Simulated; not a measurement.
Neutral lawrencium, configuration [Rn] 5f14 7s2 7p1 (the NIST ground configuration). All-electron calculation, Dirac Kohn-Sham, PBE, spin-unpolarised, spherical densities, finite nucleus; open shells fill j = l - 1/2 first; Fermi nuclear charge, rms radius 5.95 fm (estimated from 0.836 A^(1/3) + 0.57 fm). Program: a radial shooting solver on a logarithmic mesh with Libxc functionals.

Unscreened Slater integrals over Kohn-Sham orbitals (cm^-1). Large and small components are both included. Empty in this configuration: 7p3/2.

F0(7p1/2,7p1/2): 44300
F0(7p1/2,7s1/2): 49841
G1(7p1/2,7s1/2): 30948
F0(7p1/2,5f7/2): 57880
G4(7p1/2,5f7/2): 1661.2
F0(7p1/2,5f5/2): 57970
G2(7p1/2,5f5/2): 1771.8
F0(7p1/2,7p3/2): 38789
G2(7p1/2,7p3/2): 18700
F0(7s1/2,7s1/2): 58755
F0(7s1/2,5f7/2): 75171
G3(7s1/2,5f7/2): 3540.2
F0(7s1/2,5f5/2): 75355
G3(7s1/2,5f5/2): 3285.0
F0(7s1/2,7p3/2): 42045
G1(7s1/2,7p3/2): 18188
F0(5f7/2,5f7/2): 198520
F2(5f7/2,5f7/2): 97837
F4(5f7/2,5f7/2): 63820
F6(5f7/2,5f7/2): 46865
F0(5f7/2,5f5/2): 201830
F2(5f7/2,5f5/2): 99597
F4(5f7/2,5f5/2): 65028
G2(5f7/2,5f5/2): 99396
G4(5f7/2,5f5/2): 64922
G6(5f7/2,5f5/2): 47704
F0(5f7/2,7p3/2): 46455
F2(5f7/2,7p3/2): 4916.5
G2(5f7/2,7p3/2): 1178.9
G4(5f7/2,7p3/2): 1030.2
F0(5f5/2,5f5/2): 205290
F2(5f5/2,5f5/2): 101540
F4(5f5/2,5f5/2): 66389
F0(5f5/2,7p3/2): 46511
F2(5f5/2,7p3/2): 4713.4
G2(5f5/2,7p3/2): 1123.0
G4(5f5/2,7p3/2): 981.11
F0(7p3/2,7p3/2): 35133
F2(7p3/2,7p3/2): 18575

Run time: the run behind this needed 0.3 s on one thread (processor not recorded).
